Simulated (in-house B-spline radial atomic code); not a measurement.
Orbital energies and mean radii along the 76-electron series, configuration [Xe] 4f14 5d8. The effective charge is n√(-2ε), a non-relativistic measure. Computed with an all-electron radial atomic-structure program (B-spline basis): non-relativistic Hartree-Fock, average of the configuration, point nuclei.

For ions that NIST doesn't list, the configuration is carried over from the isoelectronic series.

This level leaves out relativity, spin-orbit splitting included, which matters for heavy ions.

```json
{"ion": "No26+", "Z": "102", "energy of 4f (Eh)": "-51.115", "mean radius of 4f (bohr)": "0.28677", "energy of 4s (Eh)": "-83.713", "mean radius of 4s (bohr)": "0.3167", "energy of 4d (Eh)": "-66.627", "mean radius of 4d (bohr)": "0.30709", "energy of 5d (Eh)": "-28.73", "mean radius of 5d (bohr)": "0.64834", "effective charge of 4f": "40.443"}
{"ion": "Lr27+", "Z": "103", "energy of 4f (Eh)": "?", "mean radius of 4f (bohr)": "?", "energy of 4s (Eh)": "?", "mean radius of 4s (bohr)": "?", "energy of 4d (Eh)": "?", "mean radius of 4d (bohr)": "?", "energy of 5d (Eh)": "?", "mean radius of 5d (bohr)": "?", "effective charge of 4f": "?"}
{"ion": "Rf28+", "Z": "104", "energy of 4f (Eh)": "-56.754", "mean radius of 4f (bohr)": "0.2774", "energy of 4s (Eh)": "-90.456", "mean radius of 4s (bohr)": "0.30871", "energy of 4d (Eh)": "-72.799", "mean radius of 4d (bohr)": "0.29835", "energy of 5d (Eh)": "-32.16", "mean radius of 5d (bohr)": "0.62262", "effective charge of 4f": "42.616"}
{"ion": "Db29+", "Z": "105", "energy of 4f (Eh)": "-59.671", "mean radius of 4f (bohr)": "0.27295", "energy of 4s (Eh)": "-93.925", "mean radius of 4s (bohr)": "0.30486", "energy of 4d (Eh)": "-75.982", "mean radius of 4d (bohr)": "0.29417", "energy of 5d (Eh)": "-33.938", "mean radius of 5d (bohr)": "0.61058", "effective charge of 4f": "43.698"}
{"ion": "Sg30+", "Z": "106", "energy of 4f (Eh)": "-62.653", "mean radius of 4f (bohr)": "0.26866", "energy of 4s (Eh)": "-97.46", "mean radius of 4s (bohr)": "0.3011", "energy of 4d (Eh)": "-79.229", "mean radius of 4d (bohr)": "0.2901", "energy of 5d (Eh)": "-35.757", "mean radius of 5d (bohr)": "0.59904", "effective charge of 4f": "44.776"}
{"ion": "Bh31+", "Z": "107", "energy of 4f (Eh)": "-65.699", "mean radius of 4f (bohr)": "0.2645", "energy of 4s (Eh)": "-101.06", "mean radius of 4s (bohr)": "0.29743", "energy of 4d (Eh)": "-82.541", "mean radius of 4d (bohr)": "0.28614", "energy of 5d (Eh)": "-37.618", "mean radius of 5d (bohr)": "0.58796", "effective charge of 4f": "45.852"}
{"ion": "Hs32+", "Z": "108", "energy of 4f (Eh)": "-68.81", "mean radius of 4f (bohr)": "0.26048", "energy of 4s (Eh)": "-104.72", "mean radius of 4s (bohr)": "0.29384", "energy of 4d (Eh)": "-85.918", "mean radius of 4d (bohr)": "0.28229", "energy of 5d (Eh)": "-39.521", "mean radius of 5d (bohr)": "0.57731", "effective charge of 4f": "46.925"}
{"ion": "Mt33+", "Z": "109", "energy of 4f (Eh)": "?", "mean radius of 4f (bohr)": "?", "energy of 4s (Eh)": "?", "mean radius of 4s (bohr)": "?", "energy of 4d (Eh)": "?", "mean radius of 4d (bohr)": "?", "energy of 5d (Eh)": "?", "mean radius of 5d (bohr)": "?", "effective charge of 4f": "?"}
{"ion": "Ds34+", "Z": "110", "energy of 4f (Eh)": "-75.225", "mean radius of 4f (bohr)": "0.2528", "energy of 4s (Eh)": "-112.24", "mean radius of 4s (bohr)": "0.28692", "energy of 4d (Eh)": "-92.863", "mean radius of 4d (bohr)": "0.27488", "energy of 5d (Eh)": "-43.449", "mean radius of 5d (bohr)": "0.55721", "effective charge of 4f": "49.063"}
{"ion": "Rg35+", "Z": "111", "energy of 4f (Eh)": "-78.529", "mean radius of 4f (bohr)": "0.24914", "energy of 4s (Eh)": "-116.1", "mean radius of 4s (bohr)": "0.28357", "energy of 4d (Eh)": "-96.431", "mean radius of 4d (bohr)": "0.27132", "energy of 5d (Eh)": "-45.475", "mean radius of 5d (bohr)": "0.54771", "effective charge of 4f": "50.129"}
{"ion": "Cn36+", "Z": "112", "energy of 4f (Eh)": "-81.897", "mean radius of 4f (bohr)": "0.24559", "energy of 4s (Eh)": "-120.02", "mean radius of 4s (bohr)": "0.28031", "energy of 4d (Eh)": "-100.06", "mean radius of 4d (bohr)": "0.26785", "energy of 5d (Eh)": "-47.542", "mean radius of 5d (bohr)": "0.53856", "effective charge of 4f": "51.193"}
{"ion": "Fl38+", "Z": "114", "energy of 4f (Eh)": "-88.825", "mean radius of 4f (bohr)": "0.23879", "energy of 4s (Eh)": "-128.05", "mean radius of 4s (bohr)": "0.27398", "energy of 4d (Eh)": "-107.52", "mean radius of 4d (bohr)": "0.26117", "energy of 5d (Eh)": "-51.799", "mean radius of 5d (bohr)": "0.52119", "effective charge of 4f": "53.314"}
{"ion": "Mc39+", "Z": "115", "energy of 4f (Eh)": "?", "mean radius of 4f (bohr)": "?", "energy of 4s (Eh)": "?", "mean radius of 4s (bohr)": "?", "energy of 4d (Eh)": "?", "mean radius of 4d (bohr)": "?", "energy of 5d (Eh)": "?", "mean radius of 5d (bohr)": "?", "effective charge of 4f": "?"}
{"ion": "Lv40+", "Z": "116", "energy of 4f (Eh)": "-96.01", "mean radius of 4f (bohr)": "0.23237", "energy of 4s (Eh)": "-136.34", "mean radius of 4s (bohr)": "0.26794", "energy of 4d (Eh)": "-115.23", "mean radius of 4d (bohr)": "0.25481", "energy of 5d (Eh)": "-56.221", "mean radius of 5d (bohr)": "0.50497", "effective charge of 4f": "55.428"}
{"ion": "Ts41+", "Z": "117", "energy of 4f (Eh)": "-99.697", "mean radius of 4f (bohr)": "0.2293", "energy of 4s (Eh)": "-140.59", "mean radius of 4s (bohr)": "0.26501", "energy of 4d (Eh)": "-119.18", "mean radius of 4d (bohr)": "0.25175", "energy of 5d (Eh)": "-58.493", "mean radius of 5d (bohr)": "0.49725", "effective charge of 4f": "56.483"}
{"ion": "Og42+", "Z": "118", "energy of 4f (Eh)": "-103.45", "mean radius of 4f (bohr)": "0.22631", "energy of 4s (Eh)": "-144.89", "mean radius of 4s (bohr)": "0.26214", "energy of 4d (Eh)": "-123.2", "mean radius of 4d (bohr)": "0.24876", "energy of 5d (Eh)": "-60.805", "mean radius of 5d (bohr)": "0.48978", "effective charge of 4f": "57.536"}
```

Fill in the row of Lr27+.

energy of 4f (Eh): -53.902; mean radius of 4f (bohr): 0.282; energy of 4s (Eh): -87.052; mean radius of 4s (bohr): 0.31266; energy of 4d (Eh): -69.681; mean radius of 4d (bohr): 0.30266; energy of 5d (Eh): -30.424; mean radius of 5d (bohr): 0.6352; effective charge of 4f: 41.531.

Fill in the row of Mt33+.

energy of 4f (Eh): -71.985; mean radius of 4f (bohr): 0.25658; energy of 4s (Eh): -108.45; mean radius of 4s (bohr): 0.29034; energy of 4d (Eh): -89.358; mean radius of 4d (bohr): 0.27853; energy of 5d (Eh): -41.464; mean radius of 5d (bohr): 0.56707; effective charge of 4f: 47.995.

Fill in the row of Mc39+.

energy of 4f (Eh): -92.386; mean radius of 4f (bohr): 0.23554; energy of 4s (Eh): -132.17; mean radius of 4s (bohr): 0.27093; energy of 4d (Eh): -111.34; mean radius of 4d (bohr): 0.25795; energy of 5d (Eh): -53.989; mean radius of 5d (bohr): 0.51294; effective charge of 4f: 54.372.

How does the screening of 4f change?

Z less the effective charge goes from 61.56 at Z = 102 to 60.46 at Z = 118.

Timing: 16 timed runs behind this took 0.07 to 0.12 s of wall time each (median 0.11 s), on one thread (processor not recorded).
